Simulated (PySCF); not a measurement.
Al2(mu-NH2)2(H)4 (Al2H8N2), SMILES [NH2][AlH2].[AlH2][NH2] (of the two monomers; the molecule is their bridged dimer), neutral, multiplicity 1.

Coordinates come from a B3LYP-D3(BJ)/def2-SVP optimisation. The isomer is the one that the SMILES or the coordinates give; other isomers of the formula were not compared.

Level of theory: TDA-PBE/def2-SVPD run with PySCF.

Vertical excitations. Isolated molecule, no solvent. State labels are in the subgroup D2h.

Computed lowest excited states:
| state | symmetry | energy (eV) | λ (nm) | f | main pairs |
|---|---|---|---|---|---|
| S1 | B1g | 5.78 | 215 | 0.000 | HOMO→LUMO 100 % |
| S2 | Au | 5.80 | 214 | 0.000 | HOMO−1→LUMO 100 % |
| S3 | B3g | 5.86 | 212 | 0.000 | HOMO−2→LUMO 100 % |
| S4 | B2g | 5.93 | 209 | 0.000 | HOMO−1→LUMO+1 100 % |
| S5 | B3u | 5.94 | 209 | 0.043 | HOMO→LUMO+1 100 % |
| S6 | B1u | 6.13 | 202 | 0.021 | HOMO−2→LUMO+1 98 % |
| S7 | B2g | 7.10 | 175 | 0.000 | HOMO−1→LUMO+2 62 %, HOMO→LUMO+4 36 % |
| S8 | B3u | 7.11 | 174 | 0.034 | HOMO→LUMO+2 60 %, HOMO−1→LUMO+4 37 % |
| S9 | Au | 7.14 | 174 | 0.000 | HOMO→LUMO+3 100 % |
| S10 | B1g | 7.17 | 173 | 0.000 | HOMO−1→LUMO+3 99 % |
| T1 | B1g | 5.56 | 223 | 0 | HOMO→LUMO 99 % |
| T2 | Au | 5.58 | 222 | 0 | HOMO−1→LUMO 98 % |
| T3 | B3g | 5.69 | 218 | 0 | HOMO−2→LUMO 99 % |
| T4 | B3u | 5.78 | 214 | 0 | HOMO→LUMO+1 99 % |
Triplets are in the Tamm–Dancoff approximation.
